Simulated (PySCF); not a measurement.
**Static response to an electric field**

Species: Ag(CO)(SMe), C2H3AgOS (singlet state).
Cartesian coordinates in Å at the PBE0-D3(BJ)/def2-SVP level; atoms count from 1:
```
atom  x, y, z in Å
Ag1    0.5718   -0.2312    1.3292
C2     0.6067   -1.6148    2.7959
O3     0.6159   -2.3989    3.6071
S4     0.6116    1.4110   -0.2809
C5    -0.4406    0.7893   -1.6374
H6    -1.5035    0.7780   -1.3572
H7    -0.1447   -0.2142   -1.9729
H8    -0.3173    1.4807   -2.4838
```

Level: CAM-B3LYP/def2-SVPD (PySCF), static field, nuclei fixed, core orbitals frozen in the response. The polarisability tensor in these axes (au):

```
x    62.87  -1.06   6.17
y    -1.06  86.02 -28.66
z     6.17 -28.66 101.17
```

Question: Diagonalise the tensor; give its mean and Δα, where Δα² is half the sum of the squared differences of the eigenvalues.

Answer: Principal values 60.13, 66.17 and 123.74 au; mean 83.35 au = 12.35 Å³ = 13.74 × 10⁻⁴⁰ C²·m²/J; Δα = 60.81 au (73 % of the mean).

Question: What is the dipole moment, and where does it point?

Answer: (-0.69, -3.96, 2.74) D, 4.87 D in size, pointing from the negative to the positive side. Measured along this direction, the outermost atoms are H8 at the negative end and O3 at the positive end.

Question: Give the principal axes and the span of the nuclei along them.

Answer: Largest value along (0.09, -0.60, 0.79), where the nuclei span 7.25 Å; middle along (0.60, 0.67, 0.44), 2.28 Å; least along (0.79, -0.44, -0.43), 1.77 Å. The response follows the extents in order.

Question: What depolarisation ratio follows for Rayleigh scattering of linearly polarised light, taking the static tensor?

Answer: ρ = 3Δα²/(45ᾱ² + 4Δα²) = 11094.2/(312619 + 14792.3) = 0.0339.

Question: What would n − 1 = 2πNα be for an ideal gas of these molecules at 400 K and 1 atm, electronic part alone?

Answer: N = p/kT = 1.8347 × 10¹⁹ cm⁻³, so n − 1 = 2π × N × 12.35 × 10⁻²⁴ cm³ = 1424 × 10⁻⁶ at long wavelengths, for an ideal gas.

Isolated species at its PBE0-D3(BJ)/def2-SVP geometry, gas phase. Atoms past krypton carry effective core potentials; spin–orbit coupling is left out.

Timing: the TDDFT CAM-B3LYP/def2-SVPD run behind this (8 atoms in its input) took 1.8 min of wall time on one thread (processor not recorded).
